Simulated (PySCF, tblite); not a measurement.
Isomers of C4H5ClOSi, one GFN2-xTB conformer each. Single-point energies are computed at PBE0/pcSseg-1 (PySCF, gas phase, no added dispersion term), electronic only.

Problem. Rank them by PBE0/pcSseg-1 energy, lowest first (kcal/mol).
A. `[O:1]=[CH:2][C:3]1=[CH:4][SiH2:5][C@H:6]1[Cl:7]` with O1–C2–C3–C4 170°
B. `Cl/C=C1\C=CO[SiH2]1`
C. `[Cl:1][SiH2:2][c:3]1[cH:4][cH:5][cH:6][o:7]1` with Cl1–Si2–C3–C4 -1°
D. `[O:1]=[C:2]=[C:3]([Cl:4])/[CH:5]=[CH:6]/[SiH3:7]` with C2–C3–C5–C6 180°

Solution. C (0.0), B (21.5), A (52.5), D (59.9).

As drawn, the lowest has an aromatic ring, which the highest lacks; the highest has a C=O bond, cumulated double bonds and a C=C bond outside aromatic rings, which the lowest lacks. GFN2-xTB itself gives, in the same order: 0.0, 17.3, 75.0, 65.2. Both levels put the same isomer lowest; measured from each level's own lowest isomer, the values differ by up to 22.5 kcal/mol (O=CC1=C[SiH2][C@H]1Cl: 75.0 against 52.5).

Problem. Which frontier levels, dipoles and rotational constants go with these structures?

Solution. 
| SMILES | HOMO (eV, PBE0/pcSseg-1) | LUMO (eV) | dipole (D) | A, B, C (MHz) |
| --- | --- | --- | --- | --- |
| Cl[SiH2]c1ccco1 | -6.93 | -0.39 | 1.60 | 5057, 1016, 854.3 |
| Cl/C=C1\C=CO[SiH2]1 | -6.33 | -1.16 | 1.25 | 4711, 1016, 844.6 |
| O=CC1=C[SiH2][C@H]1Cl | -7.55 | -2.37 | 4.42 | 2328, 1611, 1028 |
| O=C=C(Cl)/C=C/[SiH3] | -6.70 | -2.37 | 0.62 | 3172, 799.4, 643.2 |

Problem. What happens when harmonic zero-point energies from GFN2-xTB frequencies are added?

Solution. 
```csv
SMILES,ZPE (kcal/mol),electronic (kcal/mol),with ZPE (kcal/mol)
Cl[SiH2]c1ccco1,47.9,0.0,0.0
Cl/C=C1\C=CO[SiH2]1,47.1,21.5,20.7
O=CC1=C[SiH2][C@H]1Cl,45.8,52.5,50.4
O=C=C(Cl)/C=C/[SiH3],43.8,59.9,55.8
```

The zero-point energies span 4.1 kcal/mol. The order is unchanged.

Wall time of the runs with 12 atoms in the input, where recorded: PBE0/pcSseg-1 NMR shielding in PySCF (4 runs), 17 to 35 s each. They ran on one thread of various AMD EPYC and Arm Neoverse processors (where recorded). The times give a sense of scale. Some hosts were shared with other jobs, which can slow a run.
